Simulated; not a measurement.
Au V, configuration [Xe] 4f14 5d6 6p1 (not the ground configuration). Method: Dirac Kohn-Sham, PW91, spin-unpolarised, spherical densities, finite nucleus; open shells fill j = l - 1/2 first; Fermi nuclear charge, rms radius 5.4371 fm; computed with a radial shooting solver on a logarithmic mesh with Libxc functionals.

Unscreened Slater integrals over Kohn-Sham orbitals (hartree). Large and small components are both included. Empty in this configuration: 6p3/2.

integral,value
"F0(6p1/2,6p1/2)",0.37481
"F0(6p1/2,5d5/2)",0.44492
"G3(6p1/2,5d5/2)",0.068803
"F0(6p1/2,5d3/2)",0.44705
"G1(6p1/2,5d3/2)",0.076134
"F0(6p1/2,5p3/2)",0.46197
"G2(6p1/2,5p3/2)",0.034641
"F0(6p1/2,6p3/2)",0.36061
"G2(6p1/2,6p3/2)",0.19387
"F0(5d5/2,5d5/2)",0.65633
"F2(5d5/2,5d5/2)",0.34709
"F4(5d5/2,5d5/2)",0.23267
"F0(5d5/2,5d3/2)",0.66500
"F2(5d5/2,5d3/2)",0.35135
"G2(5d5/2,5d3/2)",0.35088
"G4(5d5/2,5d3/2)",0.23526
"F0(5d5/2,5p3/2)",0.72818
"F2(5d5/2,5p3/2)",0.37197
"G1(5d5/2,5p3/2)",0.45574
"G3(5d5/2,5p3/2)",0.28421
"F0(5d5/2,6p3/2)",0.41883
"F2(5d5/2,6p3/2)",0.14959
"G1(5d5/2,6p3/2)",0.058429
"G3(5d5/2,6p3/2)",0.052110
"F0(5d3/2,5d3/2)",0.67412
"F2(5d3/2,5d3/2)",0.35631
"F0(5d3/2,5p3/2)",0.74083
"F2(5d3/2,5p3/2)",0.38235
"G1(5d3/2,5p3/2)",0.47481
"G3(5d3/2,5p3/2)",0.29611
"F0(5d3/2,6p3/2)",0.42065
"F2(5d3/2,6p3/2)",0.14625
"G1(5d3/2,6p3/2)",0.053422
"G3(5d3/2,6p3/2)",0.048769
"F0(5p3/2,5p3/2)",0.83648
"F2(5p3/2,5p3/2)",0.45244
"F0(5p3/2,6p3/2)",0.43359
"F2(5p3/2,6p3/2)",0.12030
"G0(5p3/2,6p3/2)",0.022814
"G2(5p3/2,6p3/2)",0.031462
"F0(6p3/2,6p3/2)",0.34852
"F2(6p3/2,6p3/2)",0.19197

Cost: the run behind this took 0.34 s of wall time on one thread (processor not recorded).
